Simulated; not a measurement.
Reactions of `OC([SiH3])=C[SiH3]`.

Calculated with an electronic-structure code (gas phase, PBE0-D4/def2-TZVP geometries, no zero-point term in ΔE). CCSD(T)/CBS is the MP2 limit (def2-TZVPP, def2-QZVPP) plus CCSD(T) − MP2 in def2-TZVPP, frozen cores. This one scheme is used for every species, atoms too. Double bonds are as drawn, so ΔE can hold a change between cis and trans. Functionals use def2-TZVPP. Open shells (•) are unrestricted, without spin–orbit coupling. Spin–orbit coupling would lower the free atoms: a little for C, O, Si. Elements past krypton have def2 core potentials. Bonds to Te are less sure, by a few kJ/mol each and by 10 to 20 or more in all where they break to atoms, as the def2 sets lack core-valence functions. One conformer a species, not always the lowest.

```csv
reaction,CCSD(T)/CBS(def2) (kJ/mol)
`O/C([SiH3])=C/[SiH3]` → 2 C• + 8 H• + O• + 2 Si•,?
`O/C([SiH3])=C/[SiH3]` + `O[SiH2]S` → `[SiH3]O[SiH2]S` + `C=C(O)[SiH3]`,-96
`O/C([SiH3])=C/[SiH3]` + HCl → `O/C(Cl)=C/[SiH3]` + SiH₄,42
`O/C([SiH3])=C/[SiH3]` + `COCS` → `COCS[SiH3]` + `O/C=C/[SiH3]`,-74
`O/C([SiH3])=C/[SiH3]` + `BN[SiH2]C` → `BN([SiH3])[SiH2]C` + `C=C(O)[SiH3]`,-35
`O/C([SiH3])=C/[SiH3]` + HCl → `O/C([SiH3])=C\Cl` + SiH₄,47
`O/C([SiH3])=C/[SiH3]` + SiH₄ → `[SiH3]C=C([SiH3])[SiH3]` + H₂O,-59
`O/C([SiH3])=C/[SiH3]` + `ClC[TeH]` → `[SiH3]C(Cl)[TeH]` + `O/C=C/[SiH3]`,-22
`O/C([SiH3])=C/[SiH3]` → `C=C[SiH2]O[SiH3]`,?
`O/C([SiH3])=C/[SiH3]` → `O[Si]1([SiH3])CC1`,?
```

Q: Fill in the missing values. (An estimate is asked.)

A: Computed: `O/C([SiH3])=C/[SiH3]` → 2 C• + 8 H• + O• + 2 Si•: +4551.3 kJ/mol; `O/C([SiH3])=C/[SiH3]` → `C=C[SiH2]O[SiH3]`: -261.8 kJ/mol; `O/C([SiH3])=C/[SiH3]` → `O[Si]1([SiH3])CC1`: -118.7 kJ/mol.

Largest T1 diagnostic: 0.013, for `O/C([SiH3])=C/[SiH3]`.

Wall times of runs on species here (2 to 15 atoms): PBE0-D4/def2-TZVPP single point (19 runs), 0.2 to 5 s each on 2 to 4 threads, plus one NVIDIA H100 GPU for 2 of the runs; PBE0-D4/def2-TZVP vibrational analysis (12 runs), 0.8 s to 3.8 min each on 2 to 4 threads, plus one NVIDIA H100 GPU for one of the runs. They ran on various AMD EPYC, Arm Neoverse and Intel Xeon processors (where recorded). Some hosts and some GPUs were shared with other jobs. The program was a development build.
